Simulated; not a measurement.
Q: These are the eigenvalues of the occupied orbitals of an atom or ion with whole-number occupations (hartree). Method: scalar-relativistic Kohn-Sham, r2SCAN, spin-polarised, spherical densities, finite nucleus; meta-GGA in the generalised Kohn-Sham scheme; Fermi nuclear charge, rms radius of each element as measured or else 0.836 A^(1/3) + 0.57 fm; computed with a radial shooting solver on a logarithmic mesh with Libxc functionals.

| orbital | eigenvalue |
|---|---|
| 1s up | -3532.968 |
| 1s down | -3532.956 |
| 2s up | -646.6016 |
| 2s down | -646.5807 |
| 2p up | -550.9022 |
| 2p down | -550.8803 |
| 3s up | -162.7099 |
| 3s down | -162.7028 |
| 3p up | -135.4477 |
| 3p down | -135.4377 |
| 3d up | -108.8217 |
| 3d down | -108.8041 |
| 4s up | -43.09500 |
| 4s down | -43.07000 |
| 4p up | -34.12173 |
| 4p down | -34.09961 |
| 4d up | -24.07091 |
| 4d down | -24.04442 |
| 4f up | -13.09429 |
| 4f down | -13.06176 |
| 5s up | -12.68605 |
| 5s down | -12.53938 |
| 5p up | -10.01863 |
| 5p down | -9.86343 |
| 5d up | -6.90559 |
| 5d down | -6.76017 |

Which element is it, and in what charge state? The configuration may be excited. Open shells, if any, are filled with parallel spins first.

A: Z = 85, astatine, charge +10: At10+ in [Kr] 4d10 4f14 5s2 5p5 5d8. The list shows which subshells hold electrons but not how many an open one holds; the 1s level, -3533 hartree, gives Z - s = 84.1 by -(Z - s)^2/2, which with screening and relativity narrows Z to a few neighbours, and the depths of the outer levels then fix element, charge and occupations together.

Run time: the run behind this took 0.22 s of wall time on one thread (processor not recorded).
